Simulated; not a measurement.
All-electron atom: neutral francium in [Rn] 7s1. Calculated with a radial shooting solver on a logarithmic mesh with Libxc functionals: scalar-relativistic Kohn-Sham, PBE, spin-polarised, spherical densities, point nucleus; open shells are filled with parallel spins first (spin-orbit coupling, left out, can overturn this in heavy ions).

Local quantities along the radius. ELF = 1/(1 + alpha^2) is the electron localisation function; alpha = (tau - tau_W)/tau_unif compares the Pauli kinetic energy density with that of the uniform gas (summed over spins). tau is taken from the large components.

```
   r/bohr * ELF (the largest magnitude, 1, reaches the edge; | marks zero)
 0.001609 |                                                      *
 0.002269 |                                                      *
 0.003201 |                                                      *
 0.004516 |                                                      *
 0.006319 |                                                     *
 0.008913 |                                                   *
  0.01257 |                                        *
  0.01774 |                     *
  0.02482 |                    *
  0.03501 |                                   *
  0.04938 |                                       *
  0.06965 |                      *
  0.09747 |                        *
   0.1375 |                                      *
   0.1939 |                    *
   0.2736 |                           *
   0.3828 |                                      *
     0.54 |                  *
   0.7617 |                               *
    1.074 |                             *
    1.516 |                    *
    2.121 |                                     *
    2.992 |                           *
     4.22 |           *
    5.952 |                                              *
    8.329 |                                                      *
    11.75 |                                                      *
    16.57 |                                                      *
```

On this mesh the ELF has minima near r = 0.021, 0.082, 0.23, 0.54, 1.5, 4.2 bohr, which separate the shells, and maxima near 0.042 (0.74), 0.14 (0.71), 0.38 (0.70), 0.90 (0.66), 2.1 (0.70).

Run time: the run behind this took 0.47 s of wall time on one thread (processor not recorded).
